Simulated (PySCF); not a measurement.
## Two-component Hartree-Fock for Th⁶⁴⁺ (thorium, charge +64)

Start: [Ar] 3d8; 3d3/2 filled at m_j = -3/2, -1/2, +1/2, +3/2; 3d5/2 filled at m_j = -1/2, +1/2, +3/2, +5/2. Calculated with PySCF 2.14 in an even-tempered Gaussian basis (15 s from 21 bohr⁻², ratio 2.8; 13 p from 28 bohr⁻², ratio 2.8; 8 d from 28 bohr⁻², ratio 2.8; 3 f from 97 bohr⁻², ratio 3): generalised Hartree-Fock with the X2C-1e Hamiltonian and a Gaussian nucleus; one run each with spin-orbit coupling (SO) switched off, then screened by Boettger's factors.

| spinor shell | electrons | ε, spin-free (eV) | ε, screened SO (eV) | weight of nominal j (screened SO) | rms radius, screened SO (bohr) |
| --- | --- | --- | --- | --- | --- |
| 1s1/2 | 2 | -114664.3 | -114595.1 | 1.000 | 0.0158 |
| 2s1/2 | 2 | -24849.6 | -24826.5 | 1.000 | 0.0637 |
| 2p1/2 | 2 | -21541.3 | -24085.9 | 1.000 | 0.0535 |
| 2p3/2 | 4 | -21541.3 | -20615.9 | 1.000 | 0.0626 |
| 3s1/2 | 2 | -9139.5 | -9132.6 | 1.000 | 0.159 |
| 3p1/2 | 2 | -8183.4 | -8818.9 | 1.000 | 0.151 |
| 3d3/2 | 4 | -7389.2 | -7493.0 | 0.998 | 0.144 |
| 3d5/2 | 4 | -7389.2 | -7314.3 | 0.999 | 0.148 |

(1) Where does 3p3/2 lie, and what is the 3p spin-orbit splitting (screened SO)?

```csv
quantity,spin-free,screened SO
E (hartree),-22556.46000,-22630.54602
M_J,4,4
⟨J²⟩,20.000,20.000
⟨L²⟩,12.000,13.441
⟨S²⟩,2.000,1.827
```

Each row is a mean over spinors that exchange with the open shell spreads, by up to 47.707 eV (3p3/2).

Breit and QED terms are absent; they matter most for the inner s and p1/2 levels.

Densities and radii are taken from the X2C orbitals without a picture-change correction, which distorts them close to the nucleus.

Without spin-orbit coupling the j labels of p, d and f shells carry no meaning; the spin-free column gives the mean over the occupied spinors of each nl shell.

Answers

(1) At -7945.6 eV, 873.28 eV above 3p1/2.

Of two timed runs behind this, the shorter needed 6.7 s of wall time and the longer 14 s, on one thread of Arm Neoverse N1. The hosts were shared with other jobs. Work shared with other runs, such as the integrals, isn't counted.
